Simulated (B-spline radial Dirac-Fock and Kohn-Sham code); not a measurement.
# EELS cross sections of the Sn N3 edge

System: neutral tin, configuration 1s2 2s2 2p6 3s2 3p6 3d10 4s2 4p6 4d10 5s2 5p2. These are calculated numbers from a radial B-spline solver; the model is the first Born approximation with generalised oscillator strengths from a Dirac-Hartree-Slater potential (longitudinal and transverse terms; continuum final states only, so no white lines or fine structure). The edge is taken at 83.60 eV (tabulated value).

Edge shape dσ/dE in barn per eV:

```
E − edge (eV)  60 kV, 5 mrad  100 kV, 10 mrad  100 kV, 20 mrad
            1            293              342              465
            3            280              330              455
            6            256              306              433
           10            225              281              417
           15            197              271              443
           20            177              271              489
           30            138              227              453
           40            105              163              322
           50           82.5              117              217
           65           63.3             83.1              136
           80           51.7             66.5             99.6
          100           41.1             53.7             76.2
          125           31.6             43.2             60.2
          150           24.5             35.2             49.4
          200           15.1             23.8             34.1
          250           9.56             16.4             24.0
          300           6.23             11.6             17.2
```

For the first setting the maximum lies 1 eV above the edge. The intensity 300 eV above the edge is 2.1 % of the maximum.
